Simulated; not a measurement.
Hf(C7H7)(C5H4Me) (C₁₃H₁₄Hf). Total charge 0; triplet. Geometry PBE-D4/def2-SVP.

```xyz
28

Hf   -0.124    0.257   -0.360
C    -2.151   -0.867    0.353
C    -1.739   -0.129    1.499
C    -1.251    1.206    1.567
C    -1.344    2.234    0.551
C    -1.712    2.104   -0.797
C    -2.223    0.927   -1.486
C    -2.468   -0.351   -0.962
H    -2.350   -1.937    0.510
H    -1.602   -0.725    2.416
H    -0.846    1.527    2.538
H    -0.953    3.221    0.846
H    -1.601    3.006   -1.419
H    -2.444    1.064   -2.556
H    -2.832   -1.101   -1.683
C     1.945   -1.027    0.336
C     2.012   -1.790    1.628
C     1.534   -1.542   -0.935
C     1.686   -0.512   -1.916
C     2.186    0.651   -1.255
C     2.341    0.334    0.131
H     1.867   -1.125    2.503
H     3.002   -2.283    1.749
H     1.241   -2.585    1.673
H     1.190   -2.568   -1.123
H     1.478   -0.607   -2.989
H     2.431    1.610   -1.729
H     2.726    1.007    0.909
```

In the def2 sets Hf takes a core potential; there is no spin–orbit coupling. At PBE0-D4/def2-SVP a singlet of charge 0 lies 1.68 eV below the triplet, each at its own geometry.

(1) Estimate the α-spin orbital energies around the gap (eV) with PBE-D4/def2-SVP, r2SCAN-D4/def2-SVP, PBE0-D4/def2-SVP.

## Answers

(1) 
```tsv
orbital	PBE-D4/def2-SVP	r2SCAN-D4/def2-SVP	PBE0-D4/def2-SVP
HOMO−5	-7.65	-7.99	-8.97
HOMO−4	-5.99	-6.18	-7.07
HOMO−3	-5.75	-5.93	-6.81
HOMO−2	-4.44	-4.57	-5.21
HOMO−1	-4.31	-4.52	-5.12
HOMO	-2.53	-2.77	-3.49
LUMO	-1.06	-1.01	-0.25
LUMO+1	-0.89	-0.80	-0.07
LUMO+2	-0.24	0.22	0.51
LUMO+3	0.27	0.77	0.92
LUMO+4	0.38	0.90	1.01
LUMO+5	0.89	1.26	1.64
β HOMO	-4.17	-4.31	-4.99
β LUMO	-3.56	-3.38	-2.70
```

Wall-clock times with 28 atoms in the input: PBE-D4/def2-SVP single point, 16 s; r2SCAN-D4/def2-SVP single point, 36 s; PBE0-D4/def2-SVP single point, 50 s. They ran on 4 threads of Arm Neoverse V1. Launch command: `dft run in.yaml --threads 4 --pin off --events-out ev --progress --plain --max-ram 6963MiB`. Each time covers all that its run computed. The hosts were shared, so the times are rough. The program was a development build.
